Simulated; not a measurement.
Consider the redistribution: `O[SiH](O)O` + `[NH2][AlH][CH2][SiH2]Cl` → `O[SiH](O)C[SiH2]Cl` + `[NH2][AlH][OH]`.

Isolated molecules relaxed with PBE0-D4/def2-TZVP; ΔE leaves out vibrations. CCSD(T)/CBS adds triple-zeta CCSD(T) − MP2 to the extrapolated MP2 energy (def2 sets, frozen cores). This one scheme is used for every species. Functionals use def2-TZVPP. B3LYP here is the variant with VWN-RPA as its local correlation; programs differ in this. One conformer a species, not always the lowest.

```
             level  ΔE (kcal/mol)  difference from CCSD(T)/CBS
            PBE-D4           -5.4                         -0.4
           PBE0-D4           -4.9                          0.1
          B3LYP-D4           -5.6                         -0.6
           ωB97X-V           -5.3                         -0.3
           ωB97M-V           -5.1                         -0.1
            B2PLYP           -5.0                          0.0
            r2SCAN           -4.8                          0.2
              PBE0           -4.4                          0.6
     HF/def2-TZVPP           -3.3                          1.7
    MP2/def2-TZVPP           -5.5                         -0.5
SCS-MP2/def2-TZVPP           -5.3                         -0.3
   CCSD/def2-TZVPP           -4.8                          0.2
CCSD(T)/def2-TZVPP           -5.0                          0.0
     HF/def2-QZVPP           -3.3                          1.7
    MP2/def2-QZVPP           -5.5                         -0.5
      HF/CBS(def2)           -3.3                          1.7
       CCSD(T)/CBS           -5.0                            0
```

Largest T1 diagnostic among the species: 0.011.

In def2-TZVPP, CCSD(T) changes the Hartree–Fock value by −1.7 kcal/mol (the triples alone add −0.2 kcal/mol) and MP2 changes it by −2.2 kcal/mol. The D4 term adds −0.9 kcal/mol with B3LYP and −0.5 kcal/mol with PBE0; it sums over pairs of atoms, weighted by their polarisabilities, and B3LYP, whose exchange is more repulsive, gets the larger term.

CCSD(T)/CBS has its own doubt, a few kJ/mol and more with outer-core shells, so smaller differences from it don't rank the levels.

Wall-clock times of runs on species here (7 to 13 atoms): PBE-D4/def2-TZVPP single point (4 runs), 2.2 to 2.6 s each on 2 to 4 threads, plus one NVIDIA H100 GPU for one of the runs; CCSD(T)/def2-QZVPP single point, 4.5 s on one NVIDIA H100 GPU, with 2 threads; MP2/def2-QZVPP single point (3 runs), 3.6 to 23 s each on 2 to 4 threads, plus one NVIDIA H100 GPU for one of the runs; PBE0-D4/def2-TZVP vibrational analysis (2 runs), 62 to 90 s each on 2 threads. They ran on AMD EPYC 7R13 or Intel Xeon Platinum 8488C (where recorded). Some hosts and some GPUs were shared with other jobs. The program was a development build.
